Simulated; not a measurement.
Gas-phase electronic energies from the program, PBE0-D4/def2-TZVP geometries. CBS: MP2 limit from def2 TZ/QZ plus the TZ coupled-cluster correction, frozen cores. This one scheme is used for every species. DFT in def2-TZVPP. B3LYP here is the variant with VWN-RPA as its local correlation; programs differ in this. Each species was taken in one conformer, which may not be the lowest.

Reaction (ligand exchange at the Si–O bond): `BO[SiH2]S` + `OCS` → `OCS[SiH2]S` + `BO`

`BO[SiH2]S`:

Z-matrix (Å, degrees):
```
Si
O 1 1.655
S 1 2.122 2 112.0
H 1 1.478 2 105.8 3 120.8
H 1 1.481 2 110.3 3 -117.0
B 2 1.349 1 131.3 3 98.3
H 3 1.344 1 94.4 2 70.8
H 6 1.203 2 120.0 1 2.8
H 6 1.198 2 118.0 1 -177.7
```

`OCS`:

Cartesian coordinates in Å:
```
O -0.321 0.747 0.940
C 0.341 -0.125 0.059
S -0.097 0.245 -1.640
H -0.094 0.493 1.840
H 1.430 0.001 0.095
H 0.106 -1.172 0.272
H -1.365 -0.189 -1.566
```

`OCS[SiH2]S`:

Cartesian coordinates in Å:
```
O -0.809 0.320 1.949
C -0.050 1.155 1.153
S -0.750 1.442 -0.537
Si 0.078 -0.241 -1.502
S -0.500 -2.041 -0.455
H -0.781 -0.567 1.565
H 0.983 0.811 1.029
H -0.037 2.140 1.618
H -0.441 -0.234 -2.889
H 1.563 -0.238 -1.493
H 0.744 -2.548 -0.439
```

`BO`:

```xyz
5

B    -0.362    0.202    0.071
O     0.533   -0.800    0.177
H    -1.390    0.072    0.669
H    -0.120    1.172   -0.596
H     1.340   -0.647   -0.321
```

```csv
level,ΔE (kcal/mol),difference from CCSD(T)/CBS
r2SCAN-D4,1.6,-1.9
PBE0-D4,0.1,-3.4
B3LYP-D4,3.1,-0.4
PBE,-0.3,-3.8
r2SCAN,1.9,-1.6
PBE0,1.5,-2.0
B3LYP,5.5,2.0
HF/def2-TZVPP,11.6,8.1
HF/def2-QZVPP,12.3,8.8
MP2/def2-QZVPP,2.9,-0.6
CCSD(T)/CBS,3.5,0
```

Largest T1 diagnostic among the species: 0.014.

In def2-TZVPP, CCSD(T) changes the Hartree–Fock value by −7.5 kcal/mol (the triples alone add −1.7 kcal/mol) and MP2 changes it by −8.5 kcal/mol. From PBE to PBE0 (25 % exact exchange), in def2-TZVPP and without D4, ΔE moves by +1.8 kcal/mol. The D4 term adds −2.4 kcal/mol with B3LYP and −1.3 kcal/mol with PBE0; it sums over pairs of atoms, weighted by their polarisabilities, and B3LYP, whose exchange is more repulsive, gets the larger term.

CCSD(T)/CBS has its own doubt, a few kJ/mol and more with outer-core shells, so smaller differences from it don't rank the levels.

Wall-clock times of runs on species here (5 to 11 atoms): PBE0-D4/def2-TZVPP single point (4 runs), 0.65 to 4.5 s each on 2 to 4 threads; r2SCAN-D4/def2-TZVPP single point (4 runs), 1.5 to 5.5 s each on 2 to 4 threads; MP2/def2-QZVPP single point (3 runs), 7.5 to 25 s each on 2 to 4 threads; PBE0-D4/def2-TZVP relaxation (4 runs), 3.9 to 58 s each on 2 to 4 threads; CCSD(T)/def2-QZVPP single point, 37 s on 2 threads; CCSD(T)/def2-TZVPP single point (4 runs), 2.5 s to 1.7 min each on 2 to 4 threads. They ran on Intel Xeon Platinum 8175M or Intel Xeon Platinum 8488C (where recorded). Some hosts were shared, and the program was a development build.
